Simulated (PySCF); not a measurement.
PySCF was given this input:
```python
from pyscf import gto, scf, dft

mol = gto.Mole()
mol.atom = '''
    Cl   -0.00000000   -0.00000000   -0.07094563
    H     0.00000000    0.00000000    1.20607566
'''
mol.basis = '6-31+g*'
mol.verbose = 3
mol.build()

mf = dft.RKS(mol)
mf.xc = 'm062x'
mf = mf.density_fit(auxbasis='def2-universal-jkfit')
mf.kernel()
mf.analyze()
```

**Question.** Predict the HOMO energy from DF-M062X/6-31+G* run with PySCF.

**Answer.** -10.85 eV

**Question.** Give the nuclear repulsion energy at the level DF-M062X/6-31+G*.

**Answer.** 7.0445 Eh

**Question.** What number of basis functions does DF-M062X/6-31+G* give?

**Answer.** 24

**Question.** Predict the HOMO-LUMO gap from DF-M062X/6-31+G*.

**Answer.** 11.49 eV

**Question.** Predict the total energy from DF-M062X/6-31+G*.

**Answer.** -460.7539 Eh
